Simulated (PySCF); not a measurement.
## Correlation energy of Po⁺ (polonium, charge +1)

[Xe] 4f14 5d10 6s2 6p3, high-spin 4S determinant. Calculation: PySCF 2.14, in def2-SVP with the def2 core potential (60 electrons); a scalar-relativistic core potential. Frozen: 5s2 5p6 5d10; 5 electrons correlated.

MP2 pair energies summed by pair of shells (mhartree):

```
 pair  energy  share (%)
6s-6p  -23.50       65.1
6p-6p   -8.65       24.0
6s-6s   -3.93       10.9
```

Total MP2 correlation energy: -36.08 mhartree.

Same-spin part -10.45 and opposite-spin part -25.62 mhartree; SCS-MP2 scales them by 1/3 and 6/5 to -34.23 mhartree.

```json
{"level": "CCSD", "correlation energy (mhartree)": "-45.56"}
{"level": "(T)", "correlation energy (mhartree)": "-0.34"}
{"level": "CCSD(T)", "correlation energy (mhartree)": "-45.90"}
```

Diagnostics: T1 = 0.0043, D1 = 0.0078, largest double amplitude 0.050.

Task: Is a single reference adequate?

Result: Yes, within this model without spin-orbit coupling: T1 lies below 0.03 and no double amplitude reaches 0.07.

Spin-orbit coupling is strong in this species, so the high-spin LS determinant is a model state.

One of the runs behind this, made with PySCF, took 0.08 s (wall time) on one thread of Arm Neoverse V2. The host was shared, so the time is rough. Work shared with other runs, such as the integrals, isn't counted.
